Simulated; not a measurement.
Values are calculated unless marked as measured or tabulated.
The tellurium ion Te6+, 46 electrons, occupied as [Kr] 4d10.

Level of theory: scalar-relativistic Kohn-Sham, LDA (Slater exchange, Perdew-Wang correlation), spin-polarised, spherical densities, finite nucleus; Fermi nuclear charge, rms radius 4.7423 fm (a radial shooting solver on a logarithmic mesh with Libxc functionals).

Energy parts (hartree):
part                        energy
total                  -6780.42959
kinetic                 7102.23572
electron-nucleus      -16281.26026
Hartree                 2566.26968
exchange-correlation    -167.67474

Orbitals (lengths in bohr, moments of r in powers of bohr; <r^-3> diverges for s and p1/2):
| orbital | occ. | eigenvalue (hartree) | <r^-3> |
|---|---|---|---|
| 1s | 2 | -1163.730 | - |
| 2s | 2 | -180.8135 | - |
| 2p | 6 | -162.7006 | 5390 |
| 3s | 2 | -38.14725 | - |
| 3p | 6 | -32.25666 | 1020 |
| 3d | 10 | -23.32028 | 140.6 |
| 4s | 2 | -8.71728 | - |
| 4p | 6 | -6.88036 | 197.9 |
| 4d | 10 | -4.18641 | 20.54 |

The highest occupied level is 4d at -113.92 eV. For comparison, the ionisation energy in NIST's Atomic Spectra Database is 124.2 eV (measured). In exact Kohn-Sham theory the highest level is minus the ionisation energy, but local and semilocal functionals leave it too shallow, through self-interaction and a potential that decays too fast; potentials with the right tail come closer. Summed over all electrons, <r^2> = 18.37 bohr^2, which gives a Langevin (diamagnetic) susceptibility term of -14.6 x 10^-6 cm^3/mol.

The run behind this took 0.13 s on one thread (processor not recorded).
